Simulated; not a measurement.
`[CH3][AlH][SiH2]Cl` + `CC(C)S` → `CSC(C)C` + `[AlH2][SiH2]Cl`  (substitution at a C–Al bond)

Calculated with an electronic-structure code (gas phase, PBE0-D4/def2-TZVP geometries, no zero-point term in ΔE). CCSD(T)/CBS adds triple-zeta CCSD(T) − MP2 to the extrapolated MP2 energy (def2 sets, frozen cores). Functionals use def2-TZVPP. Each species was taken in one conformer, which may not be the lowest.

Is it downhill or uphill in electronic energy at CCSD(T)/CBS, and by how much? (Best estimate.)

The program gave: Uphill: ΔE = +54.7 kJ/mol.

What do these levels give: BLYP-D4, B97M-V, PBE0, CCSD(T)/def2-SVP, SCS-MP2/def2-TZVPP, MP2/CBS(def2)? (An estimate is asked.)

The calculation gave: BLYP-D4 52.1, B97M-V 50.2, PBE0 57.0, CCSD(T)/def2-SVP 54.8, SCS-MP2/def2-TZVPP 52.9, MP2/CBS(def2) 54.3 kJ/mol.

What do rigid-rotor, harmonic-oscillator terms from PBE0-D4/def2-TZVP frequencies (298.15 K, 1 bar) make of the CCSD(T)/CBS value? (An estimate is asked.)

Computed: ΔZPE = +1.4 kJ/mol, ΔH = +55.0 kJ/mol, ΔS = -16 J/(mol·K), ΔG = +59.8 kJ/mol. Modes under 50 cm⁻¹ make the entropy rough.

Largest T1 diagnostic among the species: 0.010.

Leaving LDA and LC-ωPBE aside and taking each functional with its dispersion term where it has one, the values, not all of them listed here, spread over 9.5 kJ/mol, from revPBE-D4 to r2SCAN-D4. The D4 term adds −4.7 kJ/mol with B3LYP and −2.5 kJ/mol with PBE0; it sums over pairs of atoms, weighted by their polarisabilities, and B3LYP, whose exchange is more repulsive, gets the larger term.

B3LYP here is the variant with VWN-RPA as its local correlation; programs differ in this.

Wall times of runs on species here (7 to 15 atoms): revPBE-D4/def2-TZVPP single point (4 runs), 1.2 to 5.5 s each; PBE0-D4/def2-TZVPP single point (4 runs), 1.8 to 9.6 s each; B97M-V/def2-TZVPP single point (4 runs), 4.6 to 20 s each; CCSD(T)/def2-TZVPP single point (4 runs), 25 s to 17 min each. They ran on 2 to 4 threads of AMD EPYC or Arm Neoverse V1 (where recorded). Some hosts were shared, and the program was a development build.
